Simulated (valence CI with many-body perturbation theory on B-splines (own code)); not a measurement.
Values are calculated unless marked as measured or tabulated.
Ladder of approximations for Bk25+

Method: relativistic CI+MBPT: four valence electrons over a frozen Dirac-Fock core [Xe] 4f14, a basis of 9 s, 9 p, 10 d, 8 f, 5 g, 3 h, 1 i functions for each j, with the one-electron correlation potential Σ1, the two-electron term Σ2, the three-electron term Σ3, Breit, model QED; selected CI, second order for the rest (own B-spline code, finite nucleus).

No measured spectrum was set against this ion. As an estimate, terms of the open shell hold to 2 to 4 % of their energy, and close levels can change places. Only levels of the ground parity were solved; by the run's estimate the other parity begins above the list, which can be wrong where configurations are misplaced.

Each rung adds one term. CI alone is the Dirac-Coulomb CI over the frozen core; QED comes last and gives the full result, which names the levels. Energies are above (5d3/2^4) J=0 on the same rung, in cm⁻¹.

Levels are named by their leading jj configuration (3d3/2^4 stands for four electrons in 3d with j = 3/2), which in mixed levels can hold well under half, so a name can repeat and another be missing. Letters in brackets count levels of one name in rising energy.

```csv
Level,CI alone,Σ1,Σ2,Σ3,Breit,QED,Full
(5d3/2^3 5d5/2) J=1,103383,+1409,+423,+340,-1845,+296,104006
(5d3/2^3 5d5/2) J=4,131476,+1448,-1452,-92,-2054,+296,129621
(5d3/2^3 5d5/2) J=2,133233,+1512,-672,+22,-2027,+312,132380
(5d3/2^3 5d5/2) J=3,140864,+1498,-1432,-177,-2014,+306,139045
(5d3/2^2 5d5/2^2) J=0 [a],224895,+2806,+1570,+10,-3616,+588,226253
(5d3/2^2 5d5/2^2) J=2 [a],227073,+2750,+461,+213,-3585,+576,227488
(5d3/2^2 5d5/2^2) J=4 [a],233658,+2850,-389,+235,-3838,+593,233109
(5d3/2^2 5d5/2^2) J=3 [a],235861,+2838,-464,+27,-3755,+591,235099
(5d3/2^2 5d5/2^2) J=5,247297,+2856,-1835,-30,-3937,+590,244940
(5d3/2^2 5d5/2^2) J=1,251985,+2872,+112,-119,-3737,+596,251708
(5d3/2^2 5d5/2^2) J=6,255642,+2880,-2643,+50,-4093,+590,252427
(5d3/2^2 5d5/2^2) J=3 [b],261083,+2832,-1301,-308,-3774,+586,259119
(5d3/2^2 5d5/2^2) J=4 [b],263875,+2879,-1493,-584,-3908,+593,261363
(5d3/2^2 5d5/2^2) J=2 [b],264503,+2869,-738,-302,-3807,+594,263120
(5d3/2^2 5d5/2^2) J=2 [c],287515,+2871,+802,-568,-3711,+595,287504
(5d3/2^2 5d5/2^2) J=4 [c],299002,+2922,-2117,-631,-3850,+601,295927
(5d3/2^2 5d5/2^2) J=2 [d],321097,+2962,-1220,-1101,-3789,+609,318558
(5d3/2^2 5d5/2^2) J=0 [b],347989,+3126,+674,-1162,-3889,+641,347379
(5d3/2 5d5/2^3) J=4 [a],356335,+4194,+827,-126,-5558,+879,356551
```

The middle columns are the shifts that each term adds.

Problem. How does the ionisation energy move along the ladder, and which term matters most?

Solution. CI alone 698.46, + Σ1 700.78, + Σ2 702.42, + Σ3 702.43, + Breit 701.95, + QED 702.02 eV. The largest step is Σ1, 2.33 eV. NIST lists 700 ± 4 eV (theoretical).

Timing: the calculation behind this took 4.9 min of wall time on one thread of AMD EPYC 7R43 (Zen 3). The host was shared, so the time is rough.
